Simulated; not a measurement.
**Molecular dynamics of BrFGeH4**

Input file:

```yaml
crystal:
  periodic: [false, false, false]
  atoms:
    - { symbol: Ge, position_ang: [-0.174033, 0.072554, -0.063018] }
    - { symbol: H, position_ang: [0.067896, -0.640907, 1.559445] }
    - { symbol: H, position_ang: [1.303739, 0.549236, -0.017652] }
    - { symbol: F, position_ang: [-0.882494, 1.436891, -0.921756] }
    - { symbol: H, position_ang: [-0.579899, -1.234542, -0.767888] }
    - { symbol: Br, position_ang: [-2.442265, 0.317503, 1.568137] }
    - { symbol: H, position_ang: [-0.875541, -0.383333, 1.794533] }
basis:
  gaussian: { orbitals: def2-SVP }
hamiltonian:
  xc: pbe
  dispersion: d4
md:
  timestep: 0.5
  n_steps: 200
  ensemble: nve
  temperature: 300.0
  initial_velocities: maxwell_boltzmann
  seed: 11907
```

Command:

```bash
$ dft run input.yaml --threads 2 --pin off --max-ram 3072MiB --backend cpu --events-out ev --progress --plain --runs-dir out
```

It starts at the highest image of a converged band, a first-order saddle point between two minima.

Output, in part (step lines, the closing report, with atoms numbered from 0):

```
md step     0: t =     0.00 fs  T =   300.0 K  F+E_penalty+E_count = -129306.14529089 eV  E_kin = 0.193890 eV  conserved = -129305.95140089 eV  (26 SCF iters)
md step     1: t =     0.50 fs  T =   297.3 K  F+E_penalty+E_count = -129306.14354907 eV  E_kin = 0.192163 eV  conserved = -129305.95138614 eV  (30 SCF iters)
md step     2: t =     1.00 fs  T =   289.5 K  F+E_penalty+E_count = -129306.13844674 eV  E_kin = 0.187091 eV  conserved = -129305.95135576 eV  (29 SCF iters)
md step     3: t =     1.50 fs  T =   277.2 K  F+E_penalty+E_count = -129306.13044245 eV  E_kin = 0.179128 eV  conserved = -129305.95131478 eV  (30 SCF iters)
md step     4: t =     2.00 fs  T =   261.3 K  F+E_penalty+E_count = -129306.12017044 eV  E_kin = 0.168903 eV  conserved = -129305.95126784 eV  (30 SCF iters)
md step     5: t =     2.50 fs  T =   243.1 K  F+E_penalty+E_count = -129306.10836440 eV  E_kin = 0.157145 eV  conserved = -129305.95121976 eV  (30 SCF iters)
md step     6: t =     3.00 fs  T =   223.7 K  F+E_penalty+E_count = -129306.09578167 eV  E_kin = 0.144607 eV  conserved = -129305.95117421 eV  (30 SCF iters)
md step     7: t =     3.50 fs  T =   204.2 K  F+E_penalty+E_count = -129306.08313878 eV  E_kin = 0.132004 eV  conserved = -129305.95113450 eV  (30 SCF iters)
[... lines left out ...]
Total energy: -129307.14501891 eV, -4751.9499319140 hartree
Atom 0 at     0.278829     0.050593    -0.394102 Å, force     0.390497    -0.759604    -0.764947 eV/Å
Atom 1 at     1.729563     0.619675    -0.158508 Å, force    -0.475563     0.148007     0.062439 eV/Å
Atom 2 at     0.167624    -0.449170    -1.901997 Å, force     0.140666    -0.063893     0.660420 eV/Å
Atom 3 at    -1.033642     1.194181    -0.333160 Å, force     0.104432     0.852200    -0.098277 eV/Å
Atom 4 at    -0.133473    -0.950619     0.725122 Å, force     0.183174    -0.087252    -0.172352 eV/Å
Atom 5 at    -2.787515     0.374225     1.756263 Å, force    -1.890364     0.332964     0.235536 eV/Å
Atom 6 at    -4.261165     0.731071     1.753252 Å, force     1.547157    -0.422422     0.077181 eV/Å
Dipole moment:     0.110850    -0.159987    -0.025571 e Å
```

The steps, from the saved trajectory:

| time (fs) | T (K) | potential energy less start (eV) | conserved less start (meV/atom) |
| --- | --- | --- | --- |
| 0 | 300 | 0.000 | 0.00 |
| 3 | 224 | 0.050 | 0.03 |
| 6 | 131 | 0.110 | 0.05 |
| 9 | 97 | 0.132 | 0.03 |
| 12 | 74 | 0.146 | 0.05 |
| 15 | 118 | 0.118 | 0.03 |
| 18 | 177 | 0.080 | 0.04 |
| 21 | 257 | 0.028 | 0.02 |
| 24 | 273 | 0.018 | 0.01 |
| 27 | 281 | 0.013 | 0.04 |
| 30 | 381 | -0.052 | 0.00 |
| 33 | 394 | -0.060 | 0.04 |
| 36 | 520 | -0.142 | 0.04 |
| 39 | 713 | -0.267 | 0.00 |
| 42 | 957 | -0.425 | 0.01 |
| 45 | 1213 | -0.590 | 0.00 |
| 48 | 1407 | -0.715 | 0.04 |
| 51 | 1739 | -0.931 | -0.07 |
| 54 | 1814 | -0.978 | 0.08 |
| 57 | 1973 | -1.082 | -0.07 |
| 60 | 1857 | -1.006 | 0.05 |
| 63 | 1916 | -1.044 | 0.00 |
| 66 | 1932 | -1.055 | 0.00 |
| 69 | 1902 | -1.035 | 0.02 |
| 72 | 1921 | -1.048 | 0.01 |
| 75 | 1976 | -1.083 | 0.04 |
| 78 | 2159 | -1.202 | -0.05 |
| 81 | 2120 | -1.176 | 0.06 |
| 84 | 2089 | -1.157 | -0.05 |
| 87 | 1864 | -1.010 | 0.07 |
| 90 | 1891 | -1.028 | -0.02 |
| 93 | 1819 | -0.982 | 0.05 |
| 96 | 1881 | -1.022 | -0.02 |
| 99 | 1879 | -1.021 | 0.02 |

All steps were run. The conserved energy stayed within 0.12 meV per atom of its start (net change 0.059 meV per atom), so the integration is sound. The kinetic energy rose, since the run started high on the potential surface and went downhill. It ends in pieces (BrH + FGeH3), so much of that is their flight and rotation, not heat. A run of 0.1 ps of so small a system gives no equilibrium averages. The orbitals stay closed-shell, which can raise the energy where a bond breaks towards radicals; this wasn't checked here.

Between its relaxed ends the band would form Ge1–Br6, H2–H7 and break Ge1–H2, Br6–H7. These pairs go: Ge1–Br6 2.80 → 3.76 Å, H2–H7 1.01 → 6.29 Å, Ge1–H2 1.79 → 1.58 Å, Br6–H7 1.73 → 1.52 Å. In the last frame they stand as before the step (other bonds may differ from the relaxed reactants and products). It ends as BrH + FGeH3. Pairs count as bonded within 1.25 times the sum of covalent radii (0.12 Å more for H–H).

Last frame:

```xyz
7
Properties=species:S:1:pos:R:3
Ge 0.279 0.051 -0.394
H 1.730 0.620 -0.159
H 0.168 -0.449 -1.902
F -1.034 1.194 -0.333
H -0.134 -0.951 0.725
Br -2.788 0.374 1.756
H -4.261 0.731 1.753
```

The run took 2.4 min on 2 threads of Intel(R) Xeon(R) 6975P-C (Granite Rapids) (shared host), peak memory 0.2 GiB.
